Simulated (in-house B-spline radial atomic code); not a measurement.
The outermost shell (largest non-relativistic mean radius) with and without relativity; Dirac values are averaged over j. Computed with a radial B-spline atomic code at the basis-set limit: non-relativistic Hartree-Fock and Dirac-Hartree-Fock, averages of the configuration (point nuclei without relativity, finite nuclei with it).

For ions that NIST doesn't list, the configuration is carried over from the isoelectronic series.

| ion | configuration | outermost shell | radius non-relativistic (bohr) | radius Dirac (bohr) | radius change (%) | level non-relativistic (eV) | level Dirac (eV) | spin-orbit splitting (eV) |
| --- | --- | --- | --- | --- | --- | --- | --- | --- |
| B4+ | 1s1 | 1s | 0.3 | 0.29987 | -0.044384 | -340.142 | -340.26 | - |
| Ar4+ | [Ne] 3s2 3p2 | ? | ? | ? | ? | ? | ? | ? |
| Cu4+ | [Ar] 3d7 | 3d | 0.79592 | 0.79864 | 0.34147 | -84.269 | -83.764 | 0.36988 |
| Kr4+ | [Ar] 3d10 4s2 4p2 | ? | ? | ? | ? | ? | ? | ? |
| Tc4+ | [Kr] 4d3 | 4d | 1.4299 | 1.4407 | 0.75659 | -56.700 | -56.05 | 0.35627 |
| Tm4+ | [Xe] 4f11 | 5p | 1.4125 | 1.3697 | -3.0322 | -77.686 | -80.051 | 7.1703 |
| Os4+ | [Xe] 4f14 5d4 | ? | ? | ? | ? | ? | ? | ? |
| Hg4+ | [Xe] 4f14 5d8 | 5d | 1.3175 | 1.3317 | 1.0774 | -66.319 | -64.615 | 2.2611 |
| Cm4+ | [Rn] 5f6 | 6p | 1.6942 | 1.5968 | -5.7486 | -66.177 | -70.741 | 14.204 |
| Ts4+ | [Rn] 5f14 6d10 7s2 7p1 | 7p | 2.5326 | 2.3336 | -7.8598 | -41.475 | -44.878 | 12.135 |
| Og4+ | [Rn] 5f14 6d10 7s2 7p2 | 7p | 2.4347 | 2.2462 | -7.7418 | -43.763 | -47.431 | 14.022 |

(1) Fill in the row of Ar4+.

(2) Fill in the row of Kr4+.

(3) Fill in the row of Os4+.

Results:

(1) outermost shell: 3p; radius non-relativistic (bohr): 1.3449; radius Dirac (bohr): 1.3436; radius change (%): -0.093994; level non-relativistic (eV): -73.221; level Dirac (eV): -73.245; spin-orbit splitting (eV): 0.26767.

(2) outermost shell: 4p; radius non-relativistic (bohr): 1.6216; radius Dirac (bohr): 1.6132; radius change (%): -0.51796; level non-relativistic (eV): -62.628; level Dirac (eV): -62.829; spin-orbit splitting (eV): 0.9529.

(3) outermost shell: 5d; radius non-relativistic (bohr): 1.514; radius Dirac (bohr): 1.5337; radius change (%): 1.3045; level non-relativistic (eV): -56.011; level Dirac (eV): -54.553; spin-orbit splitting (eV): 1.2944.

Time and hardware: 22 timed runs behind this needed 0.01 to 2.2 s of wall time each (median 0.18 s), on one thread (processor not recorded).
